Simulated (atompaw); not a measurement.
# Plane-wave convergence, PAW (atompaw) potential for strontium (Sr)

atompaw 4.2.0.5 input, output lines left out:

```
Sr 38
GGA-PBE scalarrelativistic loggrid 1500 logderivrange -5 5 251
5 5 4 0 0 0
5 0 1.5
5 1 0
4 2 0
0 0 0
c
c
c
v
v
c
c
v
v
c
v
2
3.00 2.30 2.55 2.70
n
n
y
0.1
n
custom polynom2 7 10 vanderbiltortho sinc
bessel
1.50
3.00
1.90
2.25
3.00
3.00
```

The pseudo-atom Hamiltonian at the reference potential is diagonalised in spherical Bessel functions j_l(qr) that vanish at 20 bohr, with q² up to the cutoff. All-electron valence levels (Ry): 4s -3.2270, 5s -0.4307, 4p -1.8972, 5p -0.2405, 4d -0.2860.

**Question.** How do the lowest levels (Ry) of each channel move with the cutoff, and are there ghosts?

**Answer.**

```
cutoff (Ry)     s #1     s #2     s #3     p #1     p #2     p #3     d #1     d #2    f #1  Σ f·Δε (mRy)
          8  -3.2182  -0.4305  -0.0939  -1.4624  -0.2370  -0.0401  -0.2752  -0.0432  0.0111        2626.8
         10  -3.2200  -0.4305  -0.0939  -1.7649  -0.2399  -0.0407  -0.2810  -0.0441  0.0111         808.1
         12  -3.2204  -0.4306  -0.0939  -1.8604  -0.2401  -0.0408  -0.2838  -0.0445  0.0111         233.7
         15  -3.2222  -0.4307  -0.0939  -1.8928  -0.2402  -0.0408  -0.2842  -0.0446  0.0111          36.1
         21  -3.2264  -0.4307  -0.0939  -1.8970  -0.2405  -0.0409  -0.2854  -0.0447  0.0111           2.0
         25  -3.2268  -0.4307  -0.0939  -1.8971  -0.2405  -0.0410  -0.2856  -0.0448  0.0111           0.5
         30  -3.2269  -0.4307  -0.0939  -1.8971  -0.2405  -0.0410  -0.2857  -0.0448  0.0111           0.3
         35  -3.2269  -0.4307  -0.0939  -1.8971  -0.2405  -0.0410  -0.2858  -0.0448  0.0111           0.3
        400  -3.2270  -0.4307  -0.0939  -1.8972  -0.2405  -0.0410  -0.2860  -0.0448  0.0111           0.0
```

Result: no extra level below or beside the all-electron valence levels (s, p, d, f tested); 10 mRy is reached at 18 Ry and 1 mRy at 25 Ry.

Timing: the atompaw run behind this needed 4.2 s of wall time on one thread (processor not recorded).
